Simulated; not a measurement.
cis-[FeBr2(NCMe)4]+ (C8H12Br2FeN4⁺) was relaxed with PBE-D4 (def2-SVP) in these states: charge +1 doublet, charge +1 quartet, charge +1 sextet. The geometries follow in no particular order.

A:

Cartesian coordinates in Å:
```
Fe 0.932 -0.226 -0.699
Br 2.513 1.309 -1.568
N -0.743 -1.309 0.311
C -1.520 -2.066 0.740
C -2.469 -3.033 1.257
H -2.179 -4.053 0.934
H -3.487 -2.813 0.878
H -2.487 -3.000 2.365
Br 1.648 -2.317 -1.552
N -0.072 1.504 0.299
C -0.425 2.534 0.719
C -0.840 3.829 1.224
H -0.180 4.620 0.815
H -0.778 3.847 2.330
H -1.885 4.043 0.923
N -0.455 0.100 -2.300
C -1.005 0.230 -3.320
C -1.659 0.384 -4.604
H -1.647 -0.580 -5.152
H -1.124 1.144 -5.209
H -2.711 0.708 -4.468
N 1.991 -0.472 1.147
C 2.768 -0.654 1.998
C 3.757 -0.886 3.032
H 4.606 -0.185 2.903
H 4.137 -1.925 2.962
H 3.313 -0.732 4.036
```

B:

```xyz
27

Fe    0.521   -0.627   -0.508
Br    0.764   -2.960   -0.299
N     0.205    1.300   -0.538
C     0.059    2.455   -0.609
C    -0.087    3.891   -0.743
H     0.515    4.242   -1.607
H     0.270    4.405    0.173
H    -1.148    4.160   -0.914
Br    1.954   -0.312   -2.350
N    -0.697   -0.707    1.017
C    -1.414   -0.822    1.929
C    -2.295   -1.022    3.063
H    -2.287   -2.095    3.348
H    -3.332   -0.729    2.807
H    -1.956   -0.420    3.930
N     2.012   -0.422    0.623
C     2.986   -0.368    1.260
C     4.222   -0.339    2.017
H     5.047    0.031    1.375
H     4.472   -1.363    2.361
H     4.129    0.324    2.900
N    -0.886   -0.933   -1.720
C    -1.690   -1.192   -2.523
C    -2.653   -1.550   -3.544
H    -2.831   -2.644   -3.524
H    -2.260   -1.273   -4.543
H    -3.617   -1.027   -3.381
```

C:

```xyz
27

Fe    0.5471    0.4307    0.7083
Br    1.7221    2.3980    1.2950
N    -0.6005   -1.3196   -0.0266
C    -1.1449   -2.3366   -0.2013
C    -1.8101   -3.6122   -0.3849
H    -1.6727   -4.2383    0.5199
H    -1.3844   -4.1465   -1.2575
H    -2.8948   -3.4607   -0.5541
Br    0.9904   -0.7761    2.6709
N     0.0691    1.2678   -0.9933
C    -0.1777    1.8270   -1.9868
C    -0.4604    2.5574   -3.2055
H     0.0450    3.5446   -3.1689
H    -1.5514    2.7197   -3.3165
H    -0.0882    1.9990   -4.0877
N     2.1845   -0.4977   -0.1276
C     3.2405   -0.9287   -0.3742
C     4.5661   -1.4465   -0.6489
H     4.8243   -2.2322    0.0904
H     5.3095   -0.6274   -0.5703
H     4.6150   -1.8785   -1.6685
N    -1.2210    1.0292    1.5787
C    -2.0565    1.4424    2.2807
C    -3.0671    1.9666    3.1778
H    -2.8014    3.0016    3.4745
H    -3.1223    1.3388    4.0906
H    -4.0601    1.9783    2.6857
```

**Question.** Judge from the bond lengths which geometry belongs to which state (an estimate).

**Answer.** A is the charge +1 sextet (Fe1–N10 2.236 Å, Fe1–N3 2.236 Å, Fe1–N22 2.143 Å); B is the charge +1 doublet (Fe1–N10 1.953 Å, Fe1–N3 1.953 Å, Fe1–N22 1.882 Å); C is the charge +1 quartet (Fe1–N10 1.956 Å, Fe1–N3 2.218 Å, Fe1–N22 2.060 Å).

The name describes the sextet; other states may take another shape.

Time and hardware: 3 timed runs behind this (PBE-D4/def2-SVP relaxation; inputs of 27 atoms) took 27 to 41 s of wall time each, on 8 threads of Intel Xeon 6975P-C. Launch command: `dft run in.yaml --threads 8 --pin off --events-out ev --progress --plain --max-ram 19148MiB`. The hosts were shared, and the program was a development build.
